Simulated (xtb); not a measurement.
xtb input (GFN1-xTB):

```bash
xtb mol.xyz --gfn 1 --sp --chrg 0 --uhf 1
```
mol.xyz:
```
10

F     -2.32559058     0.45638588     0.33888495
C     -1.27837284    -0.41585986     0.49200474
F     -1.79657536    -1.67751185     0.37274489
C     -0.27766050    -0.18684430    -0.57696781
C      1.08128714     0.31858886    -0.26623015
F      1.06560880     1.63331031     0.05983329
F      1.62542675    -0.33056019     0.78701793
F      1.90923411     0.17452454    -1.31229427
H     -0.88499384    -0.30144909     1.50233486
H     -0.56946227    -0.29919712    -1.61085634
```

Output:

```
-----------------------------------------------------------
     |                   =====================                   |
     |                           x T B                           |
     |                   =====================                   |
     |                         S. Grimme                         |
     |          Mulliken Center for Theoretical Chemistry        |
     |                    University of Bonn                     |
      -----------------------------------------------------------

   xtb is free software: you can redistribute it and/or modify it under
   the terms of the GNU Lesser General Public License as published by
   the Free Software Foundation, either version 3 of the License, or
   (at your option) any later version.

   xtb is distributed in the hope that it will be useful,
   but WITHOUT ANY WARRANTY; without even the implied warranty of
   MERCHANTABILITY or FITNESS FOR A PARTICULAR PURPOSE.  See the
   GNU Lesser General Public License for more details.

   Cite this work as:
   * C. Bannwarth, E. Caldeweyher, S. Ehlert, A. Hansen, P. Pracht,
     J. Seibert, S. Spicher, S. Grimme, WIREs Comput. Mol. Sci., 2020, 11,
     e01493. DOI: 10.1002/wcms.1493

   for GFN2-xTB:
   * C. Bannwarth, S. Ehlert and S. Grimme., J. Chem. Theory Comput., 2019,
     15, 1652-1671. DOI: 10.1021/acs.jctc.8b01176
   for GFN1-xTB:
   * S. Grimme, C. Bannwarth, P. Shushkov, J. Chem. Theory Comput., 2017,
     13, 1989-2009. DOI: 10.1021/acs.jctc.7b00118
   for GFN0-xTB:
   * P. Pracht, E. Caldeweyher, S. Ehlert, S. Grimme, ChemRxiv, 2019, preprint.
     DOI: 10.26434/chemrxiv.8326202.v1
   for GFN-FF:
   * S. Spicher and S. Grimme, Angew. Chem. Int. Ed., 2020, 59, 15665-15673.
     DOI: 10.1002/anie.202004239

   for ALPB and GBSA implicit solvation:
   * S. Ehlert, M. Stahn, S. Spicher, S. Grimme, J. Chem. Theory Comput.,
     2021, 17, 4250-4261. DOI: 10.1021/acs.jctc.1c00471

   for ddCOSMO and CPCM-X implicit solvation:
   * M. Stahn, S. Ehlert, S. Grimme, J. Phys. Chem. A,
     2023, XX, XXXX-XXXX. DOI: 10.1021/acs.jpca.3c04382

   for DFT-D4:
   * E. Caldeweyher, C. Bannwarth and S. Grimme, J. Chem. Phys., 2017,
     147, 034112. DOI: 10.1063/1.4993215
   * E. Caldeweyher, S. Ehlert, A. Hansen, H. Neugebauer, S. Spicher,
     C. Bannwarth and S. Grimme, J. Chem. Phys., 2019, 150, 154122.
     DOI: 10.1063/1.5090222
   * E. Caldeweyher, J.-M. Mewes, S. Ehlert and S. Grimme, Phys. Chem. Chem. Phys.
     2020, 22, 8499-8512. DOI: 10.1039/D0CP00502A

   for sTDA-xTB:
   * S. Grimme and C. Bannwarth, J. Chem. Phys., 2016, 145, 054103.
     DOI: 10.1063/1.4959605

   in the mass-spec context:
   * V. Asgeirsson, C. Bauer and S. Grimme, Chem. Sci., 2017, 8, 4879.
[...]
 SCC setup                      ...        0 min,  0.000 sec (  0.770%)
 Dispersion                     ...        0 min,  0.000 sec (  0.392%)
 classical contributions        ...        0 min,  0.000 sec (  0.143%)
 integral evaluation            ...        0 min,  0.003 sec ( 26.082%)
 iterations                     ...        0 min,  0.003 sec ( 26.789%)
 molecular gradient             ...        0 min,  0.005 sec ( 44.276%)
 printout                       ...        0 min,  0.000 sec (  1.452%)

         :::::::::::::::::::::::::::::::::::::::::::::::::::::
         ::                     SUMMARY                     ::
         :::::::::::::::::::::::::::::::::::::::::::::::::::::
         :: total energy             -33.063740783486 Eh    ::
         :: gradient norm              0.026438740011 Eh/a0 ::
         :: HOMO-LUMO gap              8.168798915366 eV    ::
         ::.................................................::
         :: SCC energy               -33.167745157066 Eh    ::
         :: -> electrostatic           0.102606801620 Eh    ::
         :: repulsion energy           0.106712679104 Eh    ::
         :: dispersion energy         -0.002708305524 Eh    ::
         :: halogen bond corr.         0.000000000000 Eh    ::
         :: add. restraining           0.000000000000 Eh    ::
         :: total charge               0.000000000000 e     ::
         :::::::::::::::::::::::::::::::::::::::::::::::::::::

           -------------------------------------------------
          |                Property Printout                |
           -------------------------------------------------

    * Orbital Energies and Occupations

         #    Occupation            Energy/Eh            Energy/eV
      -------------------------------------------------------------
         1        2.0000           -0.9325256             -25.3753
       ...           ...                  ...                  ...
        13        2.0000           -0.6390310             -17.3889
        14        2.0000           -0.6194624             -16.8564
        15        2.0000           -0.6060191             -16.4906
        16        2.0000           -0.6042540             -16.4426
        17        2.0000           -0.5885707             -16.0158
        18        2.0000           -0.5870162             -15.9735
        19        2.0000           -0.5864474             -15.9580
        20        2.0000           -0.5806274             -15.7997
        21        2.0000           -0.5735990             -15.6084
        22        2.0000           -0.5681177             -15.4593
        23        2.0000           -0.5529644             -15.0469
        24        2.0000           -0.5312840             -14.4570
        25        1.0000           -0.4569800             -12.4351 (HOMO)
        26                         -0.1567822              -4.2663 (LUMO)
Note: The following floating-point exceptions are signalling: IEEE_DENORMAL
normal termination of xtb
        27                         -0.1368169              -3.7230
        28                         -0.0827908              -2.2529
        29                         -0.0569001              -1.5483
        30                         -0.0559164              -1.5216
        31                         -0.0398852              -1.0853
        32                         -0.0070991              -0.1932
        33                          0.0753991               2.0517
        34                          0.1406680               3.8278
        35                          0.2402423               6.5373
        36                          0.3443623               9.3706
      -------------------------------------------------------------
                  HL-Gap            0.3001978 Eh            8.1688 eV
             Fermi-level           -0.4005065 Eh          -10.8983 eV

  Mulliken/CM5 charges         n(s)   n(p)   n(d)
     1F    -0.25111 -0.27567   1.828  5.423  0.000
     2C     0.44425  0.42905   1.026  2.530  0.000
     3F    -0.25246 -0.27716   1.827  5.426  0.000
     4C    -0.05047 -0.09482   1.104  2.947  0.000
     5C     0.64406  0.69543   1.007  2.349  0.000
     6F    -0.23631 -0.25684   1.823  5.413  0.000
     7F    -0.24181 -0.26323   1.821  5.421  0.000
     8F    -0.23106 -0.25266   1.815  5.416  0.000
     9H     0.06886  0.13162   0.931  0.000  0.000
    10H     0.10606  0.16427   0.894  0.000  0.000

Wiberg/Mayer (AO) data.
largest (>0.10) Wiberg bond orders for each atom

 ---------------------------------------------------------------------------
     #   Z sym  total        # sym  WBO       # sym  WBO       # sym  WBO
 ---------------------------------------------------------------------------
     1   9 F    1.044 --     2 C    0.906
     2   6 C    3.815 --     4 C    1.029     9 H    0.954     3 F    0.912
                             1 F    0.906
     3   9 F    1.041 --     2 C    0.912
     4   6 C    3.212 --     2 C    1.029     5 C    1.003    10 H    0.964
     5   6 C    3.785 --     4 C    1.003     8 F    0.938     7 F    0.918
                             6 F    0.911
     6   9 F    1.065 --     5 C    0.911
     7   9 F    1.060 --     5 C    0.918
     8   9 F    1.071 --     5 C    0.938
     9   1 H    1.019 --     2 C    0.954
    10   1 H    0.990 --     4 C    0.964
 ---------------------------------------------------------------------------

Topologies differ in total number of bonds
Writing topology from bond orders to xtbtopo.mol

 dipole moment from electron density (au)
     X       Y       Z
   0.0105  -0.0784  -0.1195  total (Debye):    0.364

           -------------------------------------------------
          | TOTAL ENERGY              -33.063740783486 Eh   |
          | GRADIENT NORM               0.026438740011 Eh/α |
          | HOMO-LUMO GAP               8.168798915366 eV   |
           -------------------------------------------------

------------------------------------------------------------------------
------------------------------------------------------------------------
 total:
 SCF:
```
